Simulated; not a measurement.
Total energies of `CN(C)c1cc(F)c(-c2cc(F)c(-c3cc(F)c(-c4cc(F)c(C#N)s4)s3)s2)s1` from the program at PBE-D4/def2-TZVP, gas phase (1 Eh = 27.2114 eV = 2625.5 kJ/mol). The reference geometry is relaxed at PBE-D4/def2-SVP.

```tsv
atom	x (Å)	y (Å)	z (Å)
C1	-4.259	2.111	-5.930
N2	-3.308	1.039	-5.699
C3	-2.716	0.345	-6.826
C4	-2.727	0.949	-4.465
C5	-3.018	1.683	-3.312
C6	-2.220	1.259	-2.225
F7	-2.322	1.812	-1.007
C8	-1.307	0.238	-2.482
C9	-0.367	-0.394	-1.607
C10	0.516	-1.439	-1.893
C11	1.297	-1.795	-0.775
F12	2.211	-2.776	-0.826
C13	1.054	-1.060	0.390
C14	1.684	-1.187	1.671
C15	2.672	-2.092	2.072
C16	3.042	-1.901	3.418
F17	3.974	-2.657	4.016
C18	2.378	-0.869	4.093
C19	2.547	-0.437	5.451
C20	3.390	-0.973	6.431
C21	3.285	-0.276	7.652
F22	3.991	-0.602	8.734
C23	2.379	0.790	7.651
C24	2.064	1.658	8.714
N25	1.800	2.386	9.601
S26	1.633	0.925	6.069
S27	1.244	-0.113	2.989
S28	-0.202	0.125	0.066
S29	-1.442	-0.224	-4.179
H30	-5.048	2.103	-5.150
H31	-4.748	1.959	-6.910
H32	-3.780	3.118	-5.925
H33	-1.768	0.816	-7.179
H34	-2.492	-0.708	-6.549
H35	-3.434	0.324	-7.667
H36	-3.759	2.486	-3.236
H37	0.598	-1.935	-2.868
H38	3.105	-2.859	1.421
H39	4.052	-1.830	6.269
```

```json
{"state": "charge 0 singlet", "geometry": "reference", "energy (Eh)": "-2830.15897"}
{"state": "charge 1 doublet", "geometry": "reference", "energy (Eh)": "-2829.92973"}
{"state": "charge -1 doublet", "geometry": "reference", "energy (Eh)": "-2830.21698"}
{"state": "charge -1 doublet", "geometry": "relaxed at PBE-D4/def2-SVP", "energy (Eh)": "-2830.22034"}
{"state": "free C atom (triplet)", "geometry": "–", "energy (Eh)": "-37.79597"}
{"state": "free N atom (quartet)", "geometry": "–", "energy (Eh)": "-54.53214"}
{"state": "free F atom (doublet)", "geometry": "–", "energy (Eh)": "-99.66912"}
{"state": "free S atom (triplet)", "geometry": "–", "energy (Eh)": "-397.93833"}
{"state": "free H atom (doublet)", "geometry": "–", "energy (Eh)": "-0.49962"}
```

Single mean-field runs in def2-TZVP are fitted with def2-universal-jkfit.

Question: Work out the vertical ionisation energy to the doublet.

Answer: E(charge 1 doublet) − E(charge 0 singlet) = -2829.92973 − (-2830.15897) = 0.22924 Eh = 6.24 eV. For comparison, −ε of the highest occupied level is 4.66 eV at this level, 1.58 eV less.

Question: Work out the vertical electron affinity, to the doublet.

Answer: E(charge 0 singlet) − E(charge -1 doublet) = -2830.15897 − (-2830.21698) = 0.05801 Eh = 1.58 eV. The basis lacks diffuse functions, which makes affinities too small.

Question: Give the fundamental gap IE − EA, the Mulliken electronegativity (IE + EA)/2 and the hardness (IE − EA)/2.

Answer: From the values in Eh: IE − EA = 0.22924 − 0.05801 = 0.17123 Eh = 4.66 eV; (IE + EA)/2 = 3.91 eV; (IE − EA)/2 = 2.33 eV. The HOMO–LUMO gap of the same run is 1.57 eV, 3.09 eV smaller than the fundamental gap.

Question: How much does the charge -1 doublet relax, and what is the adiabatic electron affinity?

Answer: Relaxation: -2830.21698 − (-2830.22034) = 0.00336 Eh = 0.09 eV. Adiabatic electron affinity: 0.06137 Eh = 1.67 eV, without zero-point energy. 

Question: What is the binding energy per atom against free atoms?

Answer: Atoms: 19 × (-37.79597) + 2 × (-54.53214) + 4 × (-99.66912) + 4 × (-397.93833) + 10 × (-0.49962) = -2822.61371 Eh. Binding: -2822.61371 − (-2830.15897) = 7.54526 Eh = 205.32 eV, or 5.26 eV for each of 39 atoms (no zero-point energy, no counterpoise term).

Cost: 4 timed runs behind this (PBE-D4/def2-TZVP single point; inputs of 39 atoms) took 12 to 17 s of wall time each, on one NVIDIA H100 GPU, with 2 threads of AMD EPYC 7R13. Launch command: `dft run in.yaml --threads 2 --pin off --events-out ev --progress --plain --max-ram 22528MiB --backend cuda --devices 0, --max-vram 18GiB`. The hosts and some GPUs were shared, and the program was a development build.
